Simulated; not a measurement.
Reactions of `[SiH3]O[SiH](Br)O[SiH3]`.

Gas-phase electronic energies from the program, PBE0-D4/def2-TZVP geometries. CCSD(T)/CBS is the MP2 limit (def2-TZVPP, def2-QZVPP) plus CCSD(T) − MP2 in def2-TZVPP, frozen cores. This one scheme is used for every species. DFT in def2-TZVPP. For Br, Ga, Ge outer-core shells are correlated without core-valence functions, which leaves a few kJ/mol of doubt a bond. Scalar relativity is left out up to krypton. One conformer a species, not always the lowest.

```csv
reaction,MP2/CBS(def2) (eV),CCSD/CBS(def2) (eV),ωB97M-V (eV),CCSD(T)/CBS(def2) (eV)
`[SiH3]O[SiH](Br)O[SiH3]` + `N[CH2][GeH3]` → `N[CH]([SiH3])[GeH3]` + `O[SiH](Br)O[SiH3]`,1.13,1.18,1.11,1.13
`[SiH3]O[SiH](Br)O[SiH3]` + `CO[SiH](O)Br` → `CO[SiH](Br)O[SiH3]` + `O[SiH](Br)O[SiH3]`,0.01,0.01,0.01,0.01
`[SiH3]O[SiH](Br)O[SiH3]` + `C[O][Ga]([OH])[SH]` → `C[O][Ga]([SH])[O][SiH3]` + `O[SiH](Br)O[SiH3]`,0.07,0.07,0.05,0.07
`[SiH3]O[SiH](Br)O[SiH3]` + `S[SiH2]S` → `[SiH3]S[SiH2]S` + `O[SiH](Br)O[SiH3]`,0.38,0.48,0.41,0.43
`[SiH3]O[SiH](Br)O[SiH3]` + `COBCl` → `CO[SiH](Br)O[SiH3]` + `[SiH3]OBCl`,0.21,0.22,0.21,0.21
`[SiH3]O[SiH](Br)O[SiH3]` + H₂O → `O[SiH](Br)O[SiH3]` + silanol,0.25,0.25,0.19,0.25
`[SiH3]O[SiH](Br)O[SiH3]` + `CCS` → `CCS[SiH3]` + `O[SiH](Br)O[SiH3]`,0.49,0.56,0.51,0.52
```

Largest T1 diagnostic: 0.014, for `C[O][Ga]([OH])[SH]`.

Wall-clock times of runs on species here (3 to 13 atoms): PBE0-D4/def2-TZVPP single point (16 runs), 0.2 to 7.5 s each on 2 to 4 threads, plus one NVIDIA H100 GPU for 3 of the runs; PBE0-D4/def2-TZVP vibrational analysis (9 runs), 0.8 s to 6.6 min each on 2 to 4 threads. They ran on various AMD EPYC and Intel Xeon processors (where recorded). Some hosts and some GPUs were shared, and the program was a development build.
